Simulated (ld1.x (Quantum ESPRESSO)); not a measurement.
## Bk (Z = 97): ultrasoft pseudisation with PBE, fully relativistic reference atom.

Input for ld1.x (Quantum ESPRESSO) 7.5:

```
&input
   title='Bk', zed=97., rel=2, dft='PBE', iswitch=3,
   config='[Rn] 5f9 6d0 7s1.5 7p0', rel_dist='average',
   nld=7, rlderiv=3.70, eminld=-6.0, emaxld=5.0, deld=0.02
 /
 &inputp
   pseudotype=3, tm=.true., lloc=-1, rcloc=1.85,
   nlcc=.false.,
   which_augfun='PSQ', rmatch_augfun=0.90,
   file_pseudopw='Bk.UPF', file_wfcaegen='ae.wfc', file_wfcncgen='nc.wfc', file_beta='beta', file_chi='chi', file_wfcusgen='us.wfc'
 /
8
6S  1  0   2.00   0.00  2.20  2.50  0.0
7S  2  0   1.50   0.00  2.20  2.50  0.0
6P  2  1   6.00   0.00  2.20  2.60  0.0
7P  3  1   0.00   0.00  2.20  2.60  0.0
6D  3  2   0.00   0.00  2.80  3.40  0.0
6D  3  2   0.00   0.10  2.80  3.40  0.0
5F  4  3   9.00   0.00  1.25  1.70  0.0
5F  4  3   0.00   2.55  1.25  1.70  0.0
 &test
   configts(1)='5f9 6s2 6p6 6d0 7s1.5 7p0'
 /
```

Command:

```bash
ld1.x < Bk.in > Bk.out
```

Output (shortened: banner, matrices, multipoles, cross overlaps and the repeated all-electron block are left out):

```
Program LD1 v.7.5
 classical turning point too close to mesh           5           3           3
 classical turning point too close to mesh           5           3          -4
 classical turning point too close to mesh           5           3           3
 classical turning point too close to mesh           5           3          -4
 classical turning point too close to mesh           6           2           2
 classical turning point too close to mesh           6           2          -3
 classical turning point too close to mesh           7           1          -2
     --------------------------- All-electron run ----------------------------

     Bk
     dirac relativistic calculation

     atomic number is 97.00
     dft =PBE   lsd =0 sic =0 latt =0  beta=0.20 tr2=1.0E-14
     Exchange-correlation= PBE
                           (   1   4   3   4   0   0   0)
     mesh =1295 r(mesh) =  99.51307 a.u. xmin = -7.00 dx = 0.01250
     1 Ry =  13.60569312 eV, c = 137.03599908

     n l j   nl                  e(Ry)          e(Ha)          e(eV)
     Spin orbit split results
     1 0 0.5 1S 1( 2.00)     -9702.7783     -4851.3892   -132013.0240
     2 0 0.5 2S 1( 2.00)     -1849.4242      -924.7121    -25162.6987
     2 1 0.5 2P 1( 2.00)     -1785.4387      -892.7193    -24292.1304
     2 1 1.5 2P 1( 4.00)     -1417.7569      -708.8784    -19289.5651
     3 0 0.5 3S 1( 2.00)      -474.7352      -237.3676     -6459.1015
     3 1 0.5 3P 1( 2.00)      -445.8157      -222.9078     -6065.6315
     3 1 1.5 3P 1( 4.00)      -359.9047      -179.9523     -4896.7528
     4 0 0.5 4S 1( 2.00)      -124.7416       -62.3708     -1697.1958
     4 1 0.5 4P 1( 2.00)      -111.5412       -55.7706     -1517.5959
     4 1 1.5 4P 1( 4.00)       -88.5486       -44.2743     -1204.7647
     3 2 1.5 3D 1( 4.00)      -315.4298      -157.7149     -4291.6415
     3 2 2.5 3D 1( 6.00)      -298.5758      -149.2879     -4062.3304
     5 0 0.5 5S 1( 2.00)       -28.4286       -14.2143      -386.7908
     5 1 0.5 5P 1( 2.00)       -23.1119       -11.5560      -314.4539
     5 1 1.5 5P 1( 4.00)       -17.3322        -8.6661      -235.8169
     4 2 1.5 4D 1( 4.00)       -67.9512       -33.9756      -924.5236
     4 2 2.5 4D 1( 6.00)       -63.8109       -31.9055      -868.1918
     6 0 0.5 6S 1( 2.00)        -4.2103        -2.1052       -57.2841
     5 2 1.5 5D 1( 4.00)        -9.6195        -4.8098      -130.8802
     5 2 2.5 5D 1( 6.00)        -8.7607        -4.3804      -119.1959
     4 3 2.5 4F 1( 6.00)       -36.6825       -18.3413      -499.0913
     4 3 3.5 4F 1( 8.00)       -35.5561       -17.7781      -483.7657
     6 1 0.5 6P 1( 2.00)        -2.6611        -1.3305       -36.2060
     6 1 1.5 6P 1( 4.00)        -1.7710        -0.8855       -24.0950
     5 3 2.5 5F 1( 3.86)        -0.5430        -0.2715        -7.3875
     5 3 3.5 5F 1( 5.14)        -0.4360        -0.2180        -5.9325
     6 2 1.5 6D 1( 0.00)        -0.2878        -0.1439        -3.9159
     6 2 2.5 6D 1( 0.00)        -0.2510        -0.1255        -3.4154
     7 0 0.5 7S 1( 1.50)        -0.4789        -0.2395        -6.5163
     7 1 0.5 7P 1( 0.00)        -0.2573        -0.1287        -3.5011
     7 1 1.5 7P 1( 0.00)        -0.2002        -0.1001        -2.7235
     Averaged results
     1 0     1S 1( 2.00)     -9702.7783     -4851.3892   -132013.0240
     2 0     2S 1( 2.00)     -1849.4242      -924.7121    -25162.6987
     2 1     2P 1( 6.00)     -1540.3175      -770.1587    -20957.0869
     3 0     3S 1( 2.00)      -474.7352      -237.3676     -6459.1015
     3 1     3P 1( 6.00)      -388.5417      -194.2708     -5286.3791
     4 0     4S 1( 2.00)      -124.7416       -62.3708     -1697.1958
     4 1     4P 1( 6.00)       -96.2128       -48.1064     -1309.0418
     3 2     3D 1(10.00)      -305.3174      -152.6587     -4154.0548
     5 0     5S 1( 2.00)       -28.4286       -14.2143      -386.7908
     5 1     5P 1( 6.00)       -19.2588        -9.6294      -262.0292
     4 2     4D 1(10.00)       -65.4670       -32.7335      -890.7245
     6 0     6S 1( 2.00)        -4.2103        -2.1052       -57.2841
     5 2     5D 1(10.00)        -9.1043        -4.5521      -123.8696
     4 3     4F 1(14.00)       -36.0389       -18.0194      -490.3338
     6 1     6P 1( 6.00)        -2.0677        -1.0338       -28.1320
     5 3     5F 1( 9.00)        -0.4819        -0.2409        -6.5561
     6 2     6D 1( 0.00)        -0.2657        -0.1329        -3.6156
     7 0     7S 1( 1.50)        -0.4789        -0.2395        -6.5163
     7 1     7P 1( 0.00)        -0.2192        -0.1096        -2.9827

     final scf error:  1.4E-15 reached in  32 iterations

     Etot =  -64458.072815 Ry,  -32229.036408 Ha, -876996.758024 eV

     Ekin =   81750.634471 Ry,   40875.317235 Ha, 1112274.045220 eV
     Encl = -168979.963104 Ry,  -84489.981552 Ha,-2299089.521935 eV
     Eh   =   23829.595770 Ry,   11914.797885 Ha,  324218.167298 eV
     Exc  =   -1058.339952 Ry,    -529.169976 Ha,  -14399.448608 eV

     normalization and overlap integrals

     s(1S/1S) =  1.000000  <r> =   0.0126  <r2> =    0.0002  r(max) =   0.0074
     s(2S/2S) =  1.000000  <r> =   0.0519  <r2> =    0.0033  r(max) =   0.0445
     s(2P/2P) =  1.000000  <r> =   0.0418  <r2> =    0.0022  r(max) =   0.0322
     s(2P/2P) =  1.000000  <r> =   0.0527  <r2> =    0.0034  r(max) =   0.0408
     s(3S/3S) =  1.000000  <r> =   0.1356  <r2> =    0.0212  r(max) =   0.1256
     s(3P/3P) =  1.000000  <r> =   0.1270  <r2> =    0.0190  r(max) =   0.1165
     s(3P/3P) =  1.000000  <r> =   0.1467  <r2> =    0.0250  r(max) =   0.1354
     s(4S/4S) =  1.000000  <r> =   0.2933  <r2> =    0.0973  r(max) =   0.2795
     s(4P/4P) =  1.000000  <r> =   0.2909  <r2> =    0.0965  r(max) =   0.2760
     s(4P/4P) =  1.000000  <r> =   0.3288  <r2> =    0.1228  r(max) =   0.3128
     s(3D/3D) =  1.000000  <r> =   0.1261  <r2> =    0.0186  r(max) =   0.1041
     s(3D/3D) =  1.000000  <r> =   0.1317  <r2> =    0.0202  r(max) =   0.1095
     s(5S/5S) =  1.000000  <r> =   0.6014  <r2> =    0.4045  r(max) =   0.5771
     s(5P/5P) =  1.000000  <r> =   0.6219  <r2> =    0.4346  r(max) =   0.5917
     s(5P/5P) =  1.000000  <r> =   0.7023  <r2> =    0.5537  r(max) =   0.6622
     s(4D/4D) =  1.000000  <r> =   0.3234  <r2> =    0.1205  r(max) =   0.2975
     s(4D/4D) =  1.000000  <r> =   0.3344  <r2> =    0.1286  r(max) =   0.3089
     s(6S/6S) =  1.000000  <r> =   1.3313  <r2> =    1.9827  r(max) =   1.2066
     s(5D/5D) =  1.000000  <r> =   0.7742  <r2> =    0.6810  r(max) =   0.7049
     s(5D/5D) =  1.000000  <r> =   0.8021  <r2> =    0.7311  r(max) =   0.7318
     s(4F/4F) =  1.000000  <r> =   0.3190  <r2> =    0.1186  r(max) =   0.2593
     s(4F/4F) =  1.000000  <r> =   0.3243  <r2> =    0.1224  r(max) =   0.2659
     s(6P/6P) =  1.000000  <r> =   1.4912  <r2> =    2.5070  r(max) =   1.3169
     s(6P/6P) =  1.000000  <r> =   1.7657  <r2> =    3.5278  r(max) =   1.5300
     s(5F/5F) =  1.000000  <r> =   1.2221  <r2> =    1.8809  r(max) =   0.8939
     s(5F/5F) =  1.000000  <r> =   1.2756  <r2> =    2.0792  r(max) =   0.9051
     s(6D/6D) =  1.000000  <r> =   3.1657  <r2> =   12.1662  r(max) =   2.2542
     s(6D/6D) =  1.000000  <r> =   3.4369  <r2> =   14.3638  r(max) =   2.4298
     s(7S/7S) =  1.000000  <r> =   3.7872  <r2> =   16.2019  r(max) =   3.2391
     s(7P/7P) =  1.000000  <r> =   4.9116  <r2> =   27.4314  r(max) =   4.1074
     s(7P/7P) =  1.000000  <r> =   5.7477  <r2> =   37.4021  r(max) =   4.8929

     ------------------------ End of All-electron run ------------------------

     --------------------- Generating US pseudopotential ---------------------

      Generating local potential from pseudized AE potential:
      Matching radius rcloc =   1.8500

      Local pseudo, rcloc= 1.869 Estimated cut-off energy=     7.15 Ry

     Fully relativistic calculation: |psi|^2

     Wfc 6S LC norm =  0.99964128 SC norm =  0.00035872 missing  0.00000000

     Wfc 7S LC norm =  0.99996025 SC norm =  0.00003829 missing  0.00000146

     Wfc 6P LC norm =  0.99971672 SC norm =  0.00028328 missing  0.00000001

     Wfc 6P LC norm =  0.99979999 SC norm =  0.00019993 missing  0.00000008

     Wfc 7P LC norm =  0.99997793 SC norm =  0.00002192 missing  0.00000015

     Wfc 7P LC norm =  0.99998353 SC norm =  0.00001428 missing  0.00000220

     Wfc 6D LC norm =  0.99993967 SC norm =  0.00006030 missing  0.00000002

     Wfc 6D LC norm =  0.99994977 SC norm =  0.00004762 missing  0.00000261

     Wfc 5F LC norm =  0.99957182 SC norm =  0.00042818 missing  0.00000000

     Wfc 5F LC norm =  0.99959721 SC norm =  0.00040266 missing  0.00000013
      Wfc-us  6S rcutus= 2.523  Estimated cut-off energy=     9.13 Ry
      Wfc-us  7S rcutus= 2.523  Estimated cut-off energy=    18.51 Ry
      Wfc-us  6P rcutus= 2.586  Estimated cut-off energy=    13.09 Ry
      Wfc-us  6P rcutus= 2.586  Estimated cut-off energy=    12.63 Ry
      Wfc-us  7P rcutus= 2.586  Estimated cut-off energy=    24.39 Ry
      Wfc-us  7P rcutus= 2.586  Estimated cut-off energy=    22.73 Ry
      Wfc-us  6D rcutus= 3.405  Estimated cut-off energy=     9.89 Ry
      Wfc-us  6D rcutus= 3.405  Estimated cut-off energy=     9.81 Ry
      Wfc-us  6D rcutus= 3.405  Estimated cut-off energy=    12.47 Ry
      Wfc-us  6D rcutus= 3.405  Estimated cut-off energy=    11.55 Ry
      Wfc-us  5F rcutus= 1.691  Estimated cut-off energy=    55.75 Ry
      Wfc-us  5F rcutus= 1.691  Estimated cut-off energy=    55.59 Ry
      Wfc-us  5F rcutus= 1.691  Estimated cut-off energy=    94.93 Ry
      Wfc-us  5F rcutus= 1.691  Estimated cut-off energy=    94.25 Ry

     Q pseudized with Bessel functions
     Expected ecutrho=     831.8379 due to l1=  3   l2=  3

     ------------------- End of pseudopotential generation -------------------

 classical turning point too close to mesh           5           3           3
 classical turning point too close to mesh           5           3          -4
 classical turning point too close to mesh           5           3           3
 classical turning point too close to mesh           5           3          -4
 classical turning point too close to mesh           6           2           2
 classical turning point too close to mesh           6           2          -3
 classical turning point too close to mesh           7           1          -2
     Computing logarithmic derivative in   3.69344
     Computing logarithmic derivative in   3.69344
     Computing the partial wave expansion
     R is outside the sphere for l=    0 j= 0.50
     R is outside the sphere for l=    0 j= 0.50
     R is outside the sphere for l=    1 j= 0.50
     R is outside the sphere for l=    1 j= 0.50
     R is outside the sphere for l=    1 j= 1.50
     R is outside the sphere for l=    1 j= 1.50
     R is outside the sphere for l=    2 j= 1.50
     R is outside the sphere for l=    2 j= 1.50
     R is outside the sphere for l=    2 j= 2.50
     R is outside the sphere for l=    2 j= 2.50
     R is outside the sphere for l=    3 j= 2.50
     R is outside the sphere for l=    3 j= 2.50
     R is outside the sphere for l=    3 j= 3.50
     R is outside the sphere for l=    3 j= 3.50

     ---------------------- Testing the pseudopotential ----------------------

     Bk
     dirac relativistic calculation

     atomic number is 97.00   valence charge is 19.00
     dft =PBE   lsd =0 sic =0 latt =0  beta=0.20 tr2=1.0E-14
     mesh =1295 r(mesh) =  99.51307 xmin = -7.00 dx = 0.01250

     n l  j  nl             e AE (Ry)       e PS (Ry)    De AE-PS (Ry)
     4 3 2.5 5F   1( 3.86)       -0.54297       -0.54297       -0.00000
     4 3 3.5 5F   1( 5.14)       -0.43603       -0.43603        0.00000
     1 0 0.5 6S   1( 2.00)       -4.21030       -4.21030       -0.00000
     2 1 0.5 6P   1( 2.00)       -2.66109       -2.66109       -0.00000
     2 1 1.5 6P   1( 4.00)       -1.77095       -1.77095        0.00000
     3 2 1.5 6D   1( 0.00)       -0.28781       -0.28781       -0.00000
     3 2 2.5 6D   1( 0.00)       -0.25103       -0.25103        0.00000
     2 0 0.5 7S   1( 1.50)       -0.47894       -0.47894        0.00000
     3 1 0.5 7P   1( 0.00)       -0.25733       -0.25733       -0.00000
     3 1 1.5 7P   1( 0.00)       -0.20017       -0.20017       -0.00000

     eps = 5.3E-17  iter =  6

     Etot =  -64458.072815 Ry,  -32229.036408 Ha, -876996.758024 eV
     Etotps =  -220.841002 Ry,    -110.420501 Ha,   -3004.694908 eV

     Ekin =      66.817229 Ry,      33.408615 Ha,     909.094715 eV
     Encl =    -503.028205 Ry,    -251.514103 Ha,   -6844.047390 eV
     Ehrt =     201.703146 Ry,     100.851573 Ha,    2744.311101 eV
     Ecxc =     -22.210562 Ry,     -11.105281 Ha,    -302.190086 eV
     Epseu=      35.877390 Ry,      17.938695 Ha,     488.136752 eV

     ---------------------- End of pseudopotential test ----------------------
```

A Bessel basis up to 400 Ry misses an occupied level by 0.05 Ry, so cutoffs and ghosts were not judged. Its overlap operator is not positive definite in a basis up to 400 Ry (lowest eigenvalue p1/2 -0.18, p3/2 -0.01), so the file is unfit for use: the generalised eigenproblem breaks down once the basis is large enough, and its test numbers describe a broken file.

Generation and configuration tests took about 8 s on one core of a shared server CPU.

Transferability test of the new file with ld1.x, input:

```
&input
   title='Bk', zed=97., rel=2, dft='PBE', iswitch=2,
   config='[Rn] 5f9 6d0 7s1.5 7p0', rel_dist='average'
 /
 &test
   file_pseudo='Bk.UPF', nconf=8,
   configts(1)='5f9 6s2 6p6 6d0 7s1.5 7p0',
   configts(2)='5f9 6s2 6p6 6d0 7s2 7p0',
   configts(3)='5f9 6s2 6p6 6d0 7s1 7p0',
   configts(4)='5f9 6s2 6p6 6d0 7s0 7p0',
   configts(5)='5f9 6s2 6p5 6d0 7s2 7p0',
   configts(6)='5f8 6s2 6p6 6d1 7s2 7p0',
   configts(7)='5f9 6s2 6p6 6d1 7s1 7p0',
   configts(8)='5f9 6s2 6p6 6d0.5 7s1.5 7p0'
 /
```

```bash
ld1.x < Bk.test.in > Bk.test.out
```

Pseudopotential blocks of its output, shortened (energy terms left out):

```
     ---------------------- Testing the pseudopotential ----------------------

     n l  j  nl             e AE (Ry)       e PS (Ry)    De AE-PS (Ry)
     4 3 2.5 5F   1( 3.86)       -0.54297       -0.54297       -0.00000
     4 3 3.5 5F   1( 5.14)       -0.43603       -0.43603        0.00000
     1 0 0.5 6S   1( 2.00)       -4.21030       -4.21030       -0.00000
     2 1 0.5 6P   1( 2.00)       -2.66109       -2.66109       -0.00000
     2 1 1.5 6P   1( 4.00)       -1.77095       -1.77095        0.00000
     3 2 1.5 6D   1( 0.00)       -0.28781       -0.28781       -0.00000
     3 2 2.5 6D   1( 0.00)       -0.25103       -0.25103        0.00000
     2 0 0.5 7S   1( 1.50)       -0.47894       -0.47894        0.00000
     3 1 0.5 7P   1( 0.00)       -0.25733       -0.25733       -0.00000
     3 1 1.5 7P   1( 0.00)       -0.20017       -0.20017       -0.00000

     eps = 5.3E-17  iter =  6

     Etot =  -64458.072815 Ry,  -32229.036408 Ha, -876996.758024 eV
     Etotps =  -220.841002 Ry,    -110.420501 Ha,   -3004.694908 eV

     ---------------------- End of pseudopotential test ----------------------

          ---------------------- Testing the pseudopotential ----------------------

     n l  j  nl             e AE (Ry)       e PS (Ry)    De AE-PS (Ry)
     4 3 2.5 5F   1( 3.86)       -0.31494       -0.31456       -0.00038
     4 3 3.5 5F   1( 5.14)       -0.20820       -0.20789       -0.00031
     1 0 0.5 6S   1( 2.00)       -3.98062       -3.98077        0.00015
     2 1 0.5 6P   1( 2.00)       -2.43107       -2.43114        0.00007
     2 1 1.5 6P   1( 4.00)       -1.54138       -1.54134       -0.00004
     3 2 1.5 6D   1( 0.00)       -0.08655       -0.08659        0.00004
     3 2 2.5 6D   1( 0.00)       -0.05717       -0.05722        0.00005
     2 0 0.5 7S   1( 2.00)       -0.29071       -0.29074        0.00003
     3 1 0.5 7P   1( 0.00)       -0.09694       -0.09695        0.00001
     3 1 1.5 7P   1( 0.00)       -0.05727       -0.05726       -0.00001

     eps = 7.7E-15  iter = 17

     Etot =  -64458.264625 Ry,  -32229.132313 Ha, -876999.367730 eV
     Etotps =  -221.032821 Ry,    -110.516411 Ha,   -3007.304734 eV
     dEtot_ae =      -0.191810 Ry
     dEtot_ps =      -0.191819 Ry,   Delta E=       0.000009 Ry

     ---------------------- End of pseudopotential test ----------------------

          ---------------------- Testing the pseudopotential ----------------------

     n l  j  nl             e AE (Ry)       e PS (Ry)    De AE-PS (Ry)
     4 3 2.5 5F   1( 3.86)       -0.79190       -0.79235        0.00045
     4 3 3.5 5F   1( 5.14)       -0.68469       -0.68508        0.00038
     1 0 0.5 6S   1( 2.00)       -4.46131       -4.46111       -0.00020
     2 1 0.5 6P   1( 2.00)       -2.91220       -2.91211       -0.00009
     2 1 1.5 6P   1( 4.00)       -2.02085       -2.02090        0.00005
     3 2 1.5 6D   1( 0.00)       -0.50914       -0.50906       -0.00008
     3 2 2.5 6D   1( 0.00)       -0.46631       -0.46621       -0.00010
     2 0 0.5 7S   1( 1.00)       -0.68048       -0.68041       -0.00006
     3 1 0.5 7P   1( 0.00)       -0.43301       -0.43300       -0.00001
     3 1 1.5 7P   1( 0.00)       -0.35911       -0.35911        0.00000

     eps = 5.9E-15  iter = 16

     Etot =  -64457.783479 Ry,  -32228.891739 Ha, -876992.821402 eV
     Etotps =  -220.551680 Ry,    -110.275840 Ha,   -3000.758473 eV
     dEtot_ae =       0.289336 Ry
     dEtot_ps =       0.289323 Ry,   Delta E=       0.000014 Ry

     ---------------------- End of pseudopotential test ----------------------

          ---------------------- Testing the pseudopotential ----------------------

     n l  j  nl             e AE (Ry)       e PS (Ry)    De AE-PS (Ry)
     4 3 2.5 5F   1( 3.86)       -1.34209       -1.34359        0.00151
     4 3 3.5 5F   1( 5.14)       -1.23418       -1.23544        0.00127
     1 0 0.5 6S   1( 2.00)       -5.01659       -5.01583       -0.00075
     2 1 0.5 6P   1( 2.00)       -3.46654       -3.46621       -0.00033
     2 1 1.5 6P   1( 4.00)       -2.56992       -2.57013        0.00020
     3 2 1.5 6D   1( 0.00)       -0.99912       -0.99879       -0.00033
     3 2 2.5 6D   1( 0.00)       -0.94527       -0.94483       -0.00044
     2 0 0.5 7S   1( 0.00)       -1.11625       -1.11592       -0.00033
     3 1 0.5 7P   1( 0.00)       -0.81430       -0.81440        0.00010
     3 1 1.5 7P   1( 0.00)       -0.70073       -0.70068       -0.00005

     eps = 6.8E-15  iter = 21

     Etot =  -64456.887399 Ry,  -32228.443700 Ha, -876980.629617 eV
     Etotps =  -219.655771 Ry,    -109.827885 Ha,   -2988.569012 eV
     dEtot_ae =       1.185416 Ry
     dEtot_ps =       1.185231 Ry,   Delta E=       0.000185 Ry

     ---------------------- End of pseudopotential test ----------------------
```

The test run then stopped with an error in chargeps: “negative rho”.
